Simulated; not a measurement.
Dispersion coefficients C6 (hartree bohr^6) between ground-configuration atoms and ions, from the Casimir-Polder integral (3/pi) of alpha_A(iw) alpha_B(iw). Calculated with a radial shooting solver on a logarithmic mesh with Libxc functionals: non-relativistic Kohn-Sham, LDA (Slater exchange, Perdew-Wang correlation), spin-polarised, spherical densities, point nucleus; open shells are filled with parallel spins first (spin-orbit coupling, left out, can overturn this in heavy ions). Response by self-consistent Sternheimer equations with the Hartree and adiabatic LDA kernel. For heavy and open-shell atoms this level of theory can miss by tens of per cent.

C6,Sb,V,Mg3+,Zn,Rb,S+,As
Sb,527.7,,,,,,
V,659.5,896.5,,,,,
Mg3+,8.307,8.412,0.3375,,,,
Zn,381.7,490.7,5.661,278.8,,,
Rb,1186,1788,12.88,911.8,4298,,
S+,163.1,189.1,3.104,115.0,314.9,54.22,
As,386.2,477.2,6.148,278.2,846.7,120.6,283.1

Static polarisabilities (bohr^3): Sb ([Kr] 4d10 5s2 5p3) 47.55, V ([Ar] 3d3 4s2) 85.09, Mg3+ ([He] 2s2 2p5) 0.3634, Zn ([Ar] 3d10 4s2) 38.53, Rb ([Kr] 5s1) 301.1, S+ ([Ne] 3s2 3p3) 11.01, As ([Ar] 3d10 4s2 4p3) 33.19. The combination rule 2 Ca Cb / ((alpha_b/alpha_a) Ca + (alpha_a/alpha_b) Cb) gives 472.0 for V-As, against 477.2 from the integral.

Run times: 7 timed runs behind this took 0.22 to 1.1 s of wall time each (median 0.63 s), on one thread (processor not recorded).
